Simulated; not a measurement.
Consider the formal exchange of groups at a Zn–C bond: `C[CH](C)[Zn][F]` + `BCCl` → `B[CH](Cl)[Zn][F]` + propane.

Gas-phase electronic energies from the program, PBE0-D4/def2-TZVP geometries. CCSD(T)/CBS adds triple-zeta CCSD(T) − MP2 to the extrapolated MP2 energy (def2 sets, frozen cores). Functionals use def2-TZVPP. B3LYP here is the variant with VWN-RPA as its local correlation; programs differ in this. Scalar relativity is left out up to krypton. One conformer a species, not always the lowest.

| level | ΔE (kJ/mol) | difference from CCSD(T)/CBS |
| --- | --- | --- |
| PBE-D4 | -59.5 | -3.0 |
| r2SCAN-D4 | -59.8 | -3.3 |
| PBE0-D4 | -58.3 | -1.8 |
| B3LYP-D4 | -51.0 | 5.5 |
| ωB97X-V | -49.8 | 6.7 |
| ωB97M-V | -54.0 | 2.5 |
| B2PLYP | -52.7 | 3.8 |
| PBE | -59.0 | -2.5 |
| r2SCAN | -59.8 | -3.3 |
| PBE0 | -58.0 | -1.5 |
| B3LYP | -50.2 | 6.3 |
| HF/def2-TZVPP | -44.1 | 12.4 |
| MP2/def2-TZVPP | -56.2 | 0.3 |
| SCS-MP2/def2-TZVPP | -52.9 | 3.6 |
| CCSD/def2-TZVPP | -53.4 | 3.1 |
| CCSD(T)/def2-TZVPP | -57.2 | -0.7 |
| HF/def2-QZVPP | -45.6 | 10.9 |
| MP2/def2-QZVPP | -56.4 | 0.1 |
| SCS-MP2/def2-QZVPP | -53.0 | 3.5 |
| HF/CBS(def2) | -45.8 | 10.7 |
| MP2/CBS(def2) | -55.6 | 0.9 |
| CCSD/CBS(def2) | -52.8 | 3.7 |
| CCSD(T)/CBS | -56.5 | 0 |

Largest T1 diagnostic among the species: 0.015.

In def2-TZVPP, CCSD(T) changes the Hartree–Fock value by −13.1 kJ/mol (the triples alone add −3.7 kJ/mol) and MP2 by −12.1 kJ/mol.

Wall times of runs on species here (7 to 12 atoms): PBE-D4/def2-TZVPP single point (4 runs), 1.6 to 4.8 s each; PBE0-D4/def2-TZVP vibrational analysis (3 runs), 53 s to 2.6 min each. They ran on 2 to 8 threads of Arm Neoverse V1 or Arm Neoverse V2 (where recorded). Some hosts were shared, so the times are rough. The program was a development build.
